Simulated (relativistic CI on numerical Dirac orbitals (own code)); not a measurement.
## Ts XLIV: sensitivity of the levels to the model

Base calculation: Dirac-Coulomb-Breit CI, orbitals from a KLI potential per configuration, model QED (radiative potential, 1s self-energy scaled to tabulated hydrogen-like ionisation energies up to Z = 110 and extrapolated), unscaled Slater integrals.

CI space (outside the closed core [Kr] 4d10 4f14): 5s2 5p6 5d6, 5s2 5p6 5d5 5f, 5s2 5p5 5d7, 5s2 5p6 5d5 5g, 5s2 5p6 5d5 6s, 5s2 5p5 5d6 5f, 5s 5p6 5d7, 5s2 5p6 5d4 5f 6s, 5s2 5p6 5d5 6p, 5s2 5p5 5d6 5g, 5s 5p6 5d6 5f, 5s2 5p6 5d4 6s 6p, 5s2 5p6 5d5 7s, 5s2 5p6 5d5 8s, 5s2 5p6 5d4 6s2, 5s2 5p6 5d3 5f 6s2, 5s2 5p6 5d3 5g 6s2, 5s2 5p5 5d4 5f 6s2, 5p6 5d8, 5p5 5d9, 5p5 5d8 5f. Double excitations out of closed p, d and f shells are left out; levels of such configurations are missing from the list, as are those of other unlisted configurations, and high levels can miss mixing partners. These lack a partner that the ground configuration has and come out too high: 5s2 5p5 5d6 5g.

Variants: (1) P86 correlation estimate; (2) one mean potential for all configurations; (3) only the first configuration. Shifts of the energy above 5s2 5p6 5d6 3F_4, in cm⁻¹, for the lowest level and the first level of each name with at least 55 % of one term (blank where a level changes its place among those of its configuration and J or its character, or is not in the variant):

```
            Level     Base  Δ(1)   Δ(2)   Δ(3)
 5s2 5p6 5d6 3F_4        0     0      0      0
 5s2 5p6 5d6 3P_0    88332    -1    +19  -6252
 5s2 5p6 5d6 3G_5   413574    +5    -56  +2294
 5s2 5p6 5d6 3H_6   414989    +4    -57  +3093
 5s2 5p6 5d6 3P_1   481882   +10    -42   -464
 5s2 5p6 5d6 3F_3   487304    +9    -41   -107
 5s2 5p6 5d6 5D_2   793419    -1   -108  -2876
 5s2 5p6 5d6 5D_0   802115    -1   -104  -4740
 5s2 5p6 5d6 3H_5   824723    +3   -108   +338
 5s2 5p6 5d6 1I_6   835867    +4   -107  +1423
 5s2 5p6 5d6 1S_0  1015653   +17    -75  -4034
5s2 5p5 5d7 5G°_6  1885821  +853  -2667       
5s2 5p5 5d7 3P°_0  1910606  +852  -2697
```

At this charge energies of transitions that change n are usually good to better than 1 %, and those within a shell (Δn = 0) to a few per cent.

Ionisation energy from the two ground configurations alone: base 1667.18 eV; P86 correlation estimate 1669.31 eV.

LS names give the leading component of a level, which can be under half, so a name can repeat, a term be missing and a line seem to break the LS rules.

Timing: 4 timed runs behind this took 0.11 to 15 s of wall time each, on one thread of Arm Neoverse V2. The hosts were shared, so the times are rough.
